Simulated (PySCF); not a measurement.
B(H)3(MeCN) (C₂H₆BN), SMILES B.C(#N)C (of its parts, which are bonded in the computed structure), neutral, multiplicity 1.

The structure is a stationary point at ωB97X-D3(BJ)/def2-SVP.

The numbers are results of ωB97X-D3(BJ)/def2-SVP (PySCF 2.14.0), not measurements.

Harmonic, unscaled wavenumbers; measured fundamentals usually lie a few per cent lower.

Modes within 1.5 cm⁻¹ of each other (mostly degenerate sets) share a row, with their intensities summed.

| mode | ν (cm⁻¹) | IR (km/mol) | Raman (Å⁴/amu) | depolarisation | moving atoms (share of kinetic energy) |
|---|---|---|---|---|---|
| 1 | 23 | 0.0 | 0.0 | – | H 100 % |
| 2–3 | 170 | 2.4 | 0.0 | – | H 31 %, N 28 %, C 28 %, B 13 % |
| 4–5 | 431 | 0.9 | 10.3 | 0.75 | C 46 %, N 31 %, H 24 % |
| 6 | 560 | 1.8 | 8.1 | 0.40 | B 60 %, C 22 %, H 16 % |
| 7–8 | 920 | 22.2 | 0.9 | 0.75 | H 68 %, B 20 %, N 11 % |
| 9 | 1004 | 0.2 | 33.1 | 0.29 | C 48 %, N 30 %, H 16 % |
| 10–11 | 1048 | 9.6 | 2.1 | 0.75 | H 67 %, C 33 % |
| 12–13 | 1157 | 0.5 | 53.3 | 0.75 | H 96 % |
| 14 | 1159 | 118.8 | 43.6 | 0.55 | H 85 %, B 13 % |
| 15 | 1399 | 1.3 | 22.4 | 0.54 | H 76 %, C 23 % |
| 16–17 | 1449 | 29.4 | 28.3 | 0.75 | H 97 % |
| 18 | 2439 | 84.3 | 312.8 | 0.01 | H 97 % |
| 19 | 2516 | 0.6 | 332.1 | 0.36 | C 58 %, N 40 % |
| 20–21 | 2530 | 364.3 | 228.0 | 0.75 | H 89 %, B 11 % |
| 22 | 3090 | 0.0 | 205.1 | 0.02 | H 97 % |
| 23–24 | 3201 | 3.9 | 156.7 | 0.75 | H 90 %, C 10 % |
